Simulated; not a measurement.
```yaml
crystal:
  periodic: [false, false, false]
  atoms:
    - {symbol: C, position_ang: [-1.831360, -5.804431, -3.163525]}
    - {symbol: C, position_ang: [-0.365243, -4.106048, -0.689232]}
    - {symbol: As, position_ang: [1.260399, -0.305860, -2.090869]}
    - {symbol: Si, position_ang: [-3.288459, 2.168697, -2.529471]}
    - {symbol: C, position_ang: [2.630880, 1.394183, 1.725424]}
    - {symbol: C, position_ang: [0.337639, 1.601442, 4.139327]}
    - {symbol: C, position_ang: [4.066382, 4.353582, 1.123776]}
    - {symbol: H, position_ang: [-3.753715, -4.637943, -4.018149]}
    - {symbol: H, position_ang: [-2.579048, -7.961907, -2.406989]}
    - {symbol: H, position_ang: [-0.325273, -6.153425, -5.004228]}
    - {symbol: H, position_ang: [1.510531, -5.331615, 0.187216]}
    - {symbol: H, position_ang: [-1.899035, -3.734231, 1.120772]}
    - {symbol: H, position_ang: [-2.845413, 5.401303, -2.237549]}
    - {symbol: H, position_ang: [-4.543203, 1.584483, -5.495423]}
    - {symbol: H, position_ang: [-5.492903, 1.211514, -0.296417]}
    - {symbol: H, position_ang: [4.339055, -0.169668, 2.399639]}
    - {symbol: H, position_ang: [-1.380337, 3.190469, 3.576734]}
    - {symbol: H, position_ang: [1.349583, 2.349493, 6.195582]}
    - {symbol: H, position_ang: [-0.725927, -0.504822, 4.583552]}
    - {symbol: H, position_ang: [5.786316, 4.189725, -0.546166]}
    - {symbol: H, position_ang: [5.059496, 5.236576, 3.132471]}
    - {symbol: H, position_ang: [2.449173, 5.962486, 0.356447]}
basis:
  gaussian: {orbitals: ANO-RCC-VTZP}
hamiltonian: {xc: {name: wB97X}}
scf: {lower_state_search: off}
output: {forces: true}
```

```sh
$ dft run in.yaml --threads 4 --pin off --events-out ev --progress --plain --max-ram 66560MiB --backend cuda --devices 0, --max-vram 37GiB
```

It prints (some lines left out):

```
Functional definition: wB97X
2763 factors; their error is unknown
848 factors; integrals over basis functions are off by at most 8.2e-5 eV
mean field evaluation 1: about -74690.8527 eV, gradient 7.1e1 eV
mean field evaluation 2: about -73437.8548 eV, gradient 4.4e2 eV
mean field evaluation 4: about -74541.8533 eV, gradient 1.5e2 eV
mean field evaluation 8: about -74746.1255 eV, gradient 1.1e1 eV
mean field evaluation 16: about -74747.6558 eV, gradient 2.4e-2 eV
mean field -74747.65587284 eV, -2746.9256875461 hartree, gradient 2.5e-6 eV, S^2 0.000000; 0 other end points of the search recorded, 0 dependent functions left out
reference -74747.65570544 eV, -2746.9256813940 hartree; 46, 46 occupied and 391, 391 virtual orbitals, 2763 factors
Total energy: -74747.65570544 eV, -2746.9256813940 hartree
Relativity: scalar
Atom 0 at    -1.831360    -5.804431    -3.163525 Å, force    -0.907040    -1.413349    -1.817146 eV/Å
Atom 1 at    -0.365243    -4.106048    -0.689232 Å, force     0.309020    -1.020772     2.815799 eV/Å
Atom 2 at     1.260399    -0.305860    -2.090869 Å, force     0.040099     0.190422     0.337674 eV/Å
Atom 3 at    -3.288459     2.168697    -2.529471 Å, force    -1.319320     0.946807    -0.163958 eV/Å
Atom 4 at     2.630880     1.394183     1.725424 Å, force     1.492874    -1.116654     1.114115 eV/Å
Atom 5 at     0.337639     1.601442     4.139327 Å, force    -1.058268     0.094452     1.273073 eV/Å
Atom 6 at     4.066382     4.353582     1.123776 Å, force     0.804824     1.598920    -0.241453 eV/Å
Atom 7 at    -3.753715    -4.637943    -4.018149 Å, force     1.689866    -0.946956     0.789750 eV/Å
Atom 8 at    -2.579048    -7.961907    -2.406989 Å, force     0.806490     2.211362    -0.762678 eV/Å
Atom 9 at    -0.325273    -6.153425    -5.004228 Å, force    -1.519619     0.345999     1.909560 eV/Å
Atom 10 at     1.510531    -5.331615     0.187216 Å, force    -2.281634     1.443088    -0.888148 eV/Å
Atom 11 at    -1.899035    -3.734231     1.120772 Å, force     1.913376    -0.502364    -2.031828 eV/Å
Atom 12 at    -2.845413     5.401303    -2.237549 Å, force    -0.167343    -1.587202    -0.134579 eV/Å
Atom 13 at    -4.543203     1.584483    -5.495423 Å, force     0.584242     0.185223     1.215928 eV/Å
Atom 14 at    -5.492903     1.211514    -0.296417 Å, force     0.981727     0.349698    -0.916502 eV/Å
Atom 15 at     4.339055    -0.169668     2.399639 Å, force    -2.037663     1.873509    -0.763416 eV/Å
Atom 16 at    -1.380337     3.190469     3.576734 Å, force     1.787274    -1.651504     0.557471 eV/Å
Atom 17 at     1.349583     2.349493     6.195582 Å, force    -1.071524    -0.789258    -2.161959 eV/Å
Atom 18 at    -0.725927    -0.504822     4.583552 Å, force     1.110885     2.206509    -0.474004 eV/Å
Atom 19 at     5.786316     4.189725    -0.546166 Å, force    -1.752625     0.157651     1.692186 eV/Å
Atom 20 at     5.059496     5.236576     3.132471 Å, force    -1.039477    -0.917536    -2.126941 eV/Å
Atom 21 at     2.449173     5.962486     0.356447 Å, force     1.633836    -1.658045     0.777056 eV/Å
Dipole moment:     0.174368    -0.450992    -0.787257 e Å
Checks for a lower state left out: stability, starts, cluster_reference, orbital_swaps, neighbouring_geometries, increment
```

In this input the geometry is stretched to more than twice its size. The calculation finished and met its thresholds. The result belongs to that input, not to the molecule as meant.
